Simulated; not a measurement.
Results of a calculation; reference values are marked as such.
All-electron atom: No XX in [Hg] 5f3.

Code: a radial shooting solver on a logarithmic mesh with Libxc functionals. Model: scalar-relativistic Kohn-Sham, PBEsol, spin-polarised, spherical densities, finite nucleus; open shells are filled with parallel spins first (spin-orbit coupling, left out, can overturn this in heavy ions); Fermi nuclear charge, rms radius 5.9 fm (estimated from 0.836 A^(1/3) + 0.57 fm).

Energy parts (eV):
| part | energy |
|---|---|
| total | -990934.76 |
| kinetic | 1225227.30 |
| electron-nucleus | -2528186.23 |
| Hartree | 326869.08 |
| exchange-correlation | -14844.91 |

Orbitals (lengths in bohr, moments of r in powers of bohr; r(max) is where P^2 peaks):
orbital  occ.  eigenvalue (eV)    r(max)      <r^2>      <r>
1s up       1        -150322.2  0.006636  0.0001928  0.01162
1s down     1        -150322.2  0.006636  0.0001928  0.01162
2s up       1        -29635.80   0.04086   0.002839  0.04871
2s down     1        -29635.77   0.04086   0.002839  0.04871
2p up       3        -23685.01   0.03613   0.002707  0.04692
2p down     3        -23684.97   0.03613   0.002707  0.04692
3s up       1        -8039.067    0.1166    0.01825   0.1261
3s down     1        -8038.276    0.1166    0.01825   0.1261
3p up       3        -6424.559    0.1221    0.02051   0.1329
3p down     3        -6423.713    0.1221    0.02051   0.1329
3d up       5        -5241.569    0.1004    0.01726   0.1216
3d down     5        -5240.888    0.1004    0.01726   0.1216
4s up       1        -2472.877    0.2583    0.08224   0.2700
4s down     1        -2472.368    0.2583    0.08225   0.2700
4p up       3        -1946.671    0.2813    0.09907   0.2955
4p down     3        -1946.220    0.2813    0.09905   0.2954
4d up       5        -1495.481    0.2835     0.1067   0.3048
4d down     5        -1494.967    0.2835     0.1067   0.3048
4f up       7        -1046.509    0.2411    0.09932   0.2929
4f down     7        -1045.732    0.2412    0.09925   0.2928
5s up       1        -886.8487    0.5205     0.3233   0.5382
5s down     1        -884.4924    0.5201     0.3225   0.5375
5p up       3        -711.8059    0.5819     0.4089   0.6046
5p down     3        -708.9513    0.5812     0.4080   0.6039
5d up       5        -548.1666    0.6382     0.5096   0.6728
5d down     5        -545.0261    0.6374     0.5088   0.6722
5f up       3        -388.8812    0.7069     0.6727   0.7691
5f down     0        -385.6386    0.7058     0.6736   0.7693
6s up       1        -416.2940    0.9880      1.105   0.9987
6s down     1        -413.5047    0.9888      1.110    1.001

The highest occupied level is 5f up at -388.88 eV. The density falls to 0.001 e/bohr^3 at r = 1.95 bohr.

Cost: the calculation behind this took 0.4 s of wall time on one thread (processor not recorded).
